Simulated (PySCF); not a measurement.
Trends in electronic spectra. Level of theory: TDDFT CAM-B3LYP/def2-SVPD, vertical, gas phase, core orbitals frozen in the response in PySCF. Geometries: GFN2-xTB; one conformer of each isolated species. Triplets are in the Tamm–Dancoff approximation. 'Strongest' means the level of largest summed f among the lowest 8 singlets; it needn't be the same kind of state in each.

**Question.** Rank by computed lowest singlet excitation energy, lowest first.
A. `CCN1CCCN1`
B. `C=Cc1c(F)c1=O`
C. `C#CC(=O)/C=C/F`
D. `O=CC1=C2C=CC2=C1[SiH3]`
E. `CCNN=C(C)C`
F. `O=CC1=CC/1=C/F`
G. `FC(F)(F)C1CC1`
H. `C=CC(=O)C(Cl)=C=S`

**Answer.** H (2.13 eV), D (3.05 eV), F (3.17 eV), C (3.76 eV), B (4.42 eV), E (5.57 eV), A (6.14 eV), G (8.83 eV).

| SMILES | S1 (eV) | gap (eV) | f (strongest) | LUMO (eV) | first f ≥ 0.01 (nm) | S1 mainly |
| --- | --- | --- | --- | --- | --- | --- |
| C=CC(=O)C(Cl)=C=S | 2.13 | 6.13 | 0.22 | -2.12 | 298 | H→L (98%) |
| O=Cc1c2ccc-2c1[SiH3] | 3.05 | 6.37 | 0.29 | -1.53 | 365 | H-1→L (95%) |
| O=CC1=CC/1=C/F | 3.17 | 5.98 | 0.35 | -1.92 | 391 | H→L (98%) |
| C#CC(=O)/C=C/F | 3.76 | 8.19 | 0.31 | -1.50 | 228 | H→L (95%) |
| C=Cc1c(F)c1=O | 4.42 | 7.87 | 0.43 | -1.03 | 220 | H→L (95%) |
| CCNN=C(C)C | 5.57 | 8.42 | 0.29 | 1.24 | 223 | H→L (87%) |
| CCN1CCCN1 | 6.14 | 9.08 | 0.04 | 1.29 | 202 | H→L (88%) |
| FC(F)(F)C1CC1 | 8.83 | 12.10 | 0.06 | 1.35 | 131 | H→L (84%) |

H and L stand for HOMO and LUMO.

Mean S1 by what the SMILES shows (count): single bonds only 7.49 eV (2); an aromatic ring 3.74 eV (2); a double or triple bond but no aromatic ring 3.66 eV (4).

- `C=CC(=O)C(Cl)=C=S`: Löwdin shares by element: HOMO carbon 39% or more, sulfur 33%, chlorine 17%; LUMO carbon 45% or more, sulfur 40%, chlorine 11%.
- `O=Cc1c2ccc-2c1[SiH3]`: Löwdin shares by element: HOMO carbon 70% or more (atoms not listed hold the other 30%); LUMO carbon 49% or more, oxygen 16% (atoms not listed hold the other 35%).
- `O=CC1=CC/1=C/F`: Löwdin shares by element: HOMO carbon 68% or more, fluorine 13% (atoms not listed hold the other 19%); LUMO carbon 66% or more, oxygen 22%.
- `C#CC(=O)/C=C/F`: Löwdin shares by element: HOMO oxygen 66%, carbon 26% or more; LUMO carbon 51% or more, oxygen 21% (atoms not listed hold the other 28%).
- `C=Cc1c(F)c1=O`: Löwdin shares by element: HOMO oxygen 54%, carbon 37% or more; LUMO carbon 80% or more (atoms not listed hold the other 20%).
- `CCNN=C(C)C`: Löwdin shares by element: HOMO nitrogen 56%, carbon 23% or more (atoms not listed hold the other 21%); LUMO carbon 29% or more, hydrogen 18% or more (atoms not listed hold the other 53%).
- `CCN1CCCN1`: Löwdin shares by element: HOMO nitrogen 64%, carbon 15% or more (atoms not listed hold the other 21%); LUMO carbon 35% or more, hydrogen 8% or more (atoms not listed hold the other 58%).
- `FC(F)(F)C1CC1`: Löwdin shares by element: HOMO carbon 78% or more (atoms not listed hold the other 22%); LUMO carbon 33% or more, hydrogen 23% or more (atoms not listed hold the other 44%).

Timing: 8 timed runs behind this (TDDFT CAM-B3LYP/def2-SVPD; inputs of 10 to 19 atoms) needed 21 s to 2 min of wall time each (median 52 s), on one thread of Arm Neoverse N1 or Arm Neoverse V2 (where recorded). Some hosts were shared, so the times are rough.
